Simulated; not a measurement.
Calculated with an electronic-structure code (gas phase, PBE0-D4/def2-TZVP geometries, no zero-point term in ΔE). CCSD(T)/CBS is the MP2 limit (def2-TZVPP, def2-QZVPP) plus CCSD(T) − MP2 in def2-TZVPP, frozen cores. Double bonds are as drawn, so ΔE can hold a change between cis and trans. DFT in def2-TZVPP. B3LYP here is the variant with VWN-RPA as its local correlation; programs differ in this. For Br, Ge outer-core shells are correlated without core-valence functions, which leaves a few kJ/mol of doubt a bond. Scalar relativity is left out up to krypton.

Consider the formal exchange of groups at a B–Ge bond: `[BH2][GeH2][Br]` + `C/C=C\F` → `B/C(C)=C/F` + `[GeH3][Br]`.

`[BH2][GeH2][Br]`:

```xyz
7

B    -0.976   -0.239    0.819
Ge    0.578    0.301   -0.410
Br    1.191   -1.449   -1.810
H    -1.390    0.562    1.602
H    -1.468   -1.323    0.766
H     0.215    1.473   -1.340
H     1.849    0.675    0.372
```

`C/C=C\F`:

Cartesian coordinates in Å:
```
C -0.857 -0.020 0.756
C 0.044 0.458 -0.328
C 1.082 -0.198 -0.813
F 1.444 -1.408 -0.361
H -0.854 0.675 1.600
H -1.890 -0.087 0.403
H -0.556 -1.002 1.120
H -0.148 1.428 -0.775
H 1.735 0.154 -1.602
```

`B/C(C)=C/F`:

```xyz
11

B     0.419    0.206    1.509
C    -0.080    0.028    0.078
C     0.800   -0.339   -1.080
C    -1.395    0.231   -0.064
F    -2.030    0.128   -1.227
H    -0.356    0.500    2.373
H     1.575    0.058    1.784
H     1.600    0.396   -1.198
H     1.284   -1.302   -0.900
H     0.251   -0.402   -2.020
H    -2.068    0.497    0.743
```

`[GeH3][Br]`:

```xyz
5

Ge    0.131    0.093    0.101
Br   -1.462   -1.038   -1.129
H    -0.616    0.997    1.087
H     0.972    0.907   -0.887
H     0.974   -0.959    0.828
```

Is it downhill or uphill in electronic energy at CCSD(T)/CBS, and by how much? (Best estimate.)

Computed: Downhill: ΔE = -10.7 kcal/mol.

What do these levels give: PBE0-D4, B3LYP-D4, r2SCAN, MP2/def2-TZVPP, CCSD/def2-TZVPP, MP2/def2-QZVPP? (An estimate is asked.)

The program gave: PBE0-D4 -12.0, B3LYP-D4 -12.1, r2SCAN -12.8, MP2/def2-TZVPP -12.8, CCSD/def2-TZVPP -10.5, MP2/def2-QZVPP -12.6 kcal/mol.

Largest T1 diagnostic among the species: 0.012.

Wall times of runs on species here (5 to 11 atoms): PBE0-D4/def2-TZVPP single point (4 runs), 0.85 to 3.7 s each; B3LYP-D4/def2-TZVPP single point (4 runs), 1.1 to 6 s each; PBE0-D4/def2-TZVP relaxation (4 runs), 4.6 to 25 s each; MP2/def2-QZVPP single point (4 runs), 4.4 to 25 s each; CCSD(T)/def2-TZVPP single point (4 runs), 9.5 s to 1.7 min each; PBE0-D4/def2-TZVP vibrational analysis (3 runs), 21 s to 2.1 min each. They ran on 2 to 4 threads of Arm Neoverse V1 or Arm Neoverse V2 (where recorded). Some hosts were shared with other jobs. The program was a development build.
